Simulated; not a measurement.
Reactions of ClH₃NNbOS (`[NH2][Nb]([OH])(=[S])[Cl]`).

Program: an electronic-structure code. Geometries: PBE0-D4/def2-TZVP. ΔE: electronic, gas phase. CBS: MP2 limit from def2 TZ/QZ plus the TZ coupled-cluster correction, frozen cores. This one scheme is used for every species. Functionals use def2-TZVPP. def2 core potentials past Kr. For Nb outer-core shells are correlated without core-valence functions, which leaves a few kJ/mol of doubt a bond. Each species was taken in one conformer, which may not be the lowest.

| reaction | HF/CBS(def2) (kJ/mol) | r2SCAN-D4 (kJ/mol) | ωB97X-V (kJ/mol) | ωB97M-V (kJ/mol) | CCSD(T)/CBS(def2) (kJ/mol) |
| --- | --- | --- | --- | --- | --- |
| `[NH2][Nb]([OH])(=[S])[Cl]` + H–F → `[NH2][Nb]([OH])([F])=[S]` + HCl | -11 | -8 | -13 | -8 | 7 |
| `[NH2][Nb]([OH])(=[S])[Cl]` + HCl → `[OH][Nb](=[S])([Cl])[Cl]` + NH₃ | -66 | -69 | -62 | -63 | -66 |
| `[NH2][Nb]([OH])(=[S])[Cl]` + `C[SiH2]C(F)F` → `[NH2][Nb]([F])(=[S])[Cl]` + `C[SiH2]C(O)F` | -33 | -39 | -39 | -38 | -37 |
| `[NH2][Nb]([OH])(=[S])[Cl]` + `COC=N` → `C[O][Nb]([NH2])(=[S])[Cl]` + `N=CO` | -4 | -2 | -1 | -1 | -3 |
| `[NH2][Nb]([OH])(=[S])[Cl]` + H–F → `[OH][Nb]([F])(=[S])[Cl]` + NH₃ | -80 | -80 | -78 | -74 | -62 |

Largest T1 diagnostic: 0.023, for `[NH2][Nb]([OH])([F])=[S]`.

Wall times of runs on species here: PBE0-D4/def2-TZVP vibrational analysis (11 runs), 1.2 s to 2.4 min each. They ran on 2 to 4 threads of various AMD EPYC, Arm Neoverse and Intel Xeon processors (where recorded), plus one NVIDIA H100 GPU for one of the runs. Some shared hosts and GPUs; development build.
